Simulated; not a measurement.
Results of a calculation; reference values are marked as such.
Species: the dubnium ion Db3+. Configuration: [Rn] 5f14 6d2. Code: a radial shooting solver on a logarithmic mesh with Libxc functionals. Model: scalar-relativistic Kohn-Sham, LDA (Slater exchange, Perdew-Wang correlation), spin-polarised, spherical densities, finite nucleus; open shells are filled with parallel spins first (spin-orbit coupling, left out, can overturn this in heavy ions); Fermi nuclear charge, rms radius 5.96 fm (estimated from 0.836 A^(1/3) + 0.57 fm).

Unscreened Slater integrals over Kohn-Sham orbitals (eV). They are taken over the spin-up orbitals.

integral,value
"F0(6d,6d)",11.955
"F2(6d,6d)",6.4300
"F4(6d,6d)",4.3036
"F0(6d,5f)",14.852
"F2(6d,5f)",4.4421
"F4(6d,5f)",2.2376
"G1(6d,5f)",1.9272
"G3(6d,5f)",1.5723
"G5(6d,5f)",1.2214
"F0(6d,6p)",13.819
"F2(6d,6p)",6.6575
"G1(6d,6p)",7.3283
"G3(6d,6p)",4.6036
"F0(6d,6s)",14.495
"G2(6d,6s)",3.3449
"F0(5f,5f)",27.503
"F2(5f,5f)",13.769
"F4(5f,5f)",9.0609
"F6(5f,5f)",6.6835
"F0(5f,6p)",20.281
"F2(5f,6p)",8.4420
"G2(5f,6p)",4.8025
"G4(5f,6p)",3.6549
"F0(5f,6s)",23.944
"G3(5f,6s)",6.9026
"F0(6p,6p)",17.484
"F2(6p,6p)",9.5803
"F0(6p,6s)",19.258
"G1(6p,6s)",11.523
"F0(6s,6s)",22.035

Derived for the open shells (J is the average intra-shell exchange parameter used in DFT+U). 6d: Racah B = F2/49 - 5 F4/441 = 0.08243 eV, C = 35 F4/441 = 0.3416 eV, C/B = 4.14, F4/F2 = 0.669, J = (F2 + F4)/14 = 0.7667 eV.

Run time: the calculation behind this took 0.38 s (wall time) on one thread of Arm Neoverse V1. The host was shared with other jobs.
